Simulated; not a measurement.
Values are calculated unless marked as measured or tabulated.
I+, configuration [Kr] 4d10 5s2 5p4 (the NIST ground configuration). Level of theory: Dirac Kohn-Sham, BLYP, spin-unpolarised, spherical densities, point nucleus; open shells fill j = l - 1/2 first (a radial shooting solver on a logarithmic mesh with Libxc functionals).

Normalised radial functions P(r) = r R(r) (large component), r in bohr:

```
   r/bohr * 4p3/2, o 5s1/2, + 5p1/2 (the largest magnitude, 1.19, reaches the edge; | marks zero, & curves that meet)
 0.005192                             & o
 0.008258                             +*o
  0.01313                             |+*o
  0.02089                             | & *
  0.03322                             o  +    *
  0.05284                          o  |   +      *
  0.08471                         o   |  +     *
   0.1347                          *+ o
   0.2143             *          +    |     o
   0.3408                       *    +|o
    0.542                   o         |       +             *
   0.8619                            o|  +                       *
    1.371                +            |         *      o
     2.18            +                |*              o
    3.467                     +       *    o
    5.515                           + *o
    8.841                             &
    14.06                             &
```

4p3/2: eigenvalue -133.15 eV, 2 radial nodes at r = 0.122, 0.378 bohr, <r> = 0.801 bohr, 90 % of the charge inside 1.17 bohr. 5s1/2: eigenvalue -25.969 eV, 4 radial nodes at r = 0.0338, 0.134, 0.358, 0.882 bohr, <r> = 1.92 bohr, 90 % of the charge inside 2.80 bohr. 5p1/2: eigenvalue -15.871 eV, 3 radial nodes at r = 0.116, 0.353, 0.934 bohr, <r> = 2.27 bohr, 90 % of the charge inside 3.37 bohr.

Timing: the calculation behind this needed 0.17 s (wall time) on one thread (processor not recorded).
